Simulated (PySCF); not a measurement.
**At⁺: excitation energy**

At⁺ [Xe] 4f14 5d10 6s2 6p4 (3P) → At⁺ [Xe] 4f14 5d10 6s1 6p5 (3P), as a difference of total energies. Computed with PySCF 2.14 in x2c-QZVPPall, with scalar relativity by spin-free X2C-1e. The calculations carry no spin-orbit coupling.

```tsv
method	excitation energy (eV)
UHF	14.245
r2SCAN0	13.742
BP86	13.340
```

Spin-orbit coupling is strong in these open shells (close to jj coupling). The scalar numbers leave it out and a first-order estimate fails, so it can dominate the gap to the real levels.
